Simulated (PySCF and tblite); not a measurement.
Results of a calculation; reference values are marked as such.
System: CH7B2NO, numbered as in [BH2:1][NH:2][BH:3][O:4][CH3:5].

Motion: rotation about the B1–N2 bond (torsion H–B1–N2–B3 from 0° to 180°, rising). GFN2-xTB gives an electronic barrier of 17.6 kcal/mol.

PBE0/pcSseg-1 + D3(BJ), IEF-PCM chloroform on B3LYP-D3(BJ)/def2-SVP geometries gives 23.8 kcal/mol and k(298 K) = 0.0011 s⁻¹.

Q: What does LC-wPBE/pcSseg-1 + D3(BJ), IEF-PCM chloroform give on B3LYP-D3(BJ)/def2-SVP geometries?

A: A barrier of 23.5 kcal/mol, 0.3 below the first DFT barrier (from unrounded values) and, with GFN2-xTB thermal terms, ΔG‡(298 K) = 21.7 kcal/mol and k = 0.0017 s⁻¹ (2 equivalent paths).

Programs: tblite and PySCF.

The calculation behind this (12 atoms in its input) took 2.4 min on one thread of Intel Xeon Platinum 8259CL, with a peak memory of 0.66 GiB. The host was shared with other jobs.
